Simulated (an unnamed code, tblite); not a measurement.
Spin states of W(C6H5OMe)2 (C₁₄H₁₆O₂W), formally d⁶, each relaxed with PBE-D4/def2-SVP in the unnamed code. Electronic energies in the gas phase.

In the def2 sets W takes a core potential; there is no spin–orbit coupling. The xTB rows come from tblite. B3LYP takes the VWN-RPA correlation. Single mean-field runs in def2-TZVP are fitted with def2-universal-jkfit.

Singlet geometry (C2 within 0.1 Å):

```
atom    x (Å)    y (Å)    z (Å)
  W1  -0.0050   0.0348  -0.1198
  C2   1.6149   1.4259   0.8557
  O3   1.4782   2.3755   1.8276
  C4   0.8652   3.6021   1.4737
  C5   1.7766   0.0842   1.3145
  C6   1.9750  -0.9871   0.3713
  C7   2.0070  -0.6856  -1.0250
  C8   1.7234   0.6289  -1.4914
  C9   1.4743   1.6952  -0.5482
 H10   0.7219   4.1667   2.4148
 H11  -0.1250   3.4291   0.9929
 H12   1.5000   4.2099   0.7897
 H13   1.7808  -0.1033   2.3983
 H14   2.1611  -2.0109   0.7288
 H15   2.1370  -1.5009  -1.7542
 H16   1.6893   0.8388  -2.5718
 H17   1.3082   2.7171  -0.9176
 C18  -1.5774  -1.6968   0.0790
 O19  -1.3893  -3.0155   0.3804
 C20  -0.8300  -3.8499  -0.6177
 C21  -1.6761  -0.8114   1.1938
 C22  -1.9209   0.5935   0.9861
 C23  -2.0627   1.0836  -0.3485
 C24  -1.8426   0.2277  -1.4642
 C25  -1.5471  -1.1718  -1.2577
 H26  -0.6295  -4.8266  -0.1373
 H27   0.1254  -3.4255  -1.0032
 H28  -1.5261  -4.0122  -1.4718
 H29  -1.5958  -1.2316   2.2071
 H30  -2.0581   1.2640   1.8477
 H31  -2.2289   2.1592  -0.5177
 H32  -1.8932   0.6278  -2.4888
 H33  -1.4307  -1.8347  -2.1267
```

Triplet geometry (C2 within 0.1 Å):

```xyz
33

W    -0.1937   -0.0298   -0.4367
C     2.1589    0.1941   -0.3299
O     2.9286    1.0595    0.3892
C     3.0833    2.3776   -0.1007
C     1.7617   -0.9969    0.3568
C     0.9620   -2.0041   -0.3340
C     0.5577   -1.7876   -1.6877
C     0.8860   -0.5593   -2.3481
C     1.6988    0.4488   -1.6622
H     3.6853    2.9222    0.6507
H     2.0985    2.8851   -0.2180
H     3.6210    2.4038   -1.0748
H     2.0515   -1.1206    1.4075
H     0.6650   -2.9180    0.1971
H    -0.0718   -2.5306   -2.1982
H     0.5323   -0.3621   -3.3687
H     1.9276    1.3895   -2.1754
C    -1.6856   -0.1212    1.3970
O    -1.6285   -0.8593    2.5418
C    -2.0278   -2.2151    2.4803
C    -0.9715    1.1186    1.4247
C    -0.9946    1.9991    0.2605
C    -1.7114    1.6099   -0.9132
C    -2.3579    0.3327   -0.9700
C    -2.3471   -0.5487    0.2006
H    -1.8502   -2.6396    3.4862
H    -1.4266   -2.7816    1.7328
H    -3.1073   -2.3247    2.2328
H    -0.3967    1.3754    2.3230
H    -0.4488    2.9513    0.2902
H    -1.7026    2.2574   -1.8018
H    -2.8638    0.0031   -1.8872
H    -2.8325   -1.5289    0.1355
```

Only these spin states were relaxed. A quintet, which d6 allows, wasn't run and may lie lower.

| level | triplet − singlet (kJ/mol) | lowest of these |
| --- | --- | --- |
| GFN1-xTB | 126.2 | singlet |
| GFN2-xTB | 190.0 | singlet |
| PBE-D4/def2-TZVP | 140.0 | singlet |
| revPBE-D4/def2-TZVP | 138.4 | singlet |
| r2SCAN-D4/def2-TZVP | 135.4 | singlet |
| B3LYP-D4/def2-TZVP | 140.8 | singlet |
| PBE0-D4/def2-TZVP | 139.4 | singlet |
| ωB97X-V/def2-TZVP | 139.6 | singlet |

| state | donor atoms | mean metal–ligand distance (Å) | range (Å) | Mulliken spin on the metal (PBE0) |
| --- | --- | --- | --- | --- |
| singlet | 12 | 2.298 | 2.26–2.35 | 0 |
| triplet | 12 | 2.304 | 2.26–2.37 | 1.03 |

⟨S²⟩ at PBE0-D4/def2-TZVP: singlet 0.00 (pure 0.00), triplet 2.01 (pure 2.00).

Change of the triplet − singlet gap on mixing in exact exchange, in kJ/mol: PBE to PBE0 (25 % exact exchange) -0.5.

The xTB methods have no spin-polarisation term.

Run times (inputs of 33 atoms, wall time) on AMD EPYC 7R13, plus one NVIDIA H100 GPU, for example: B3LYP-D4/def2-TZVP single point in the unnamed code (2 runs), 5.5 to 8.5 s each on one NVIDIA H100 GPU, with 2 threads; PBE0-D4/def2-TZVP single point in the unnamed code (2 runs), 11 s each on one NVIDIA H100 GPU, with 2 threads; r2SCAN-D4/def2-TZVP single point in the unnamed code (2 runs), 13 to 14 s each on one NVIDIA H100 GPU, with 2 threads; revPBE-D4/def2-TZVP single point in the unnamed code (2 runs), 8 to 24 s each on one NVIDIA H100 GPU, with 2 threads; PBE-D4/def2-SVP relaxation in the unnamed code (2 runs), 24 to 64 s each on one NVIDIA H100 GPU, with 2 threads. Each time covers all that its run computed. The hosts and some GPUs were shared with other jobs. The unnamed code was a development build.
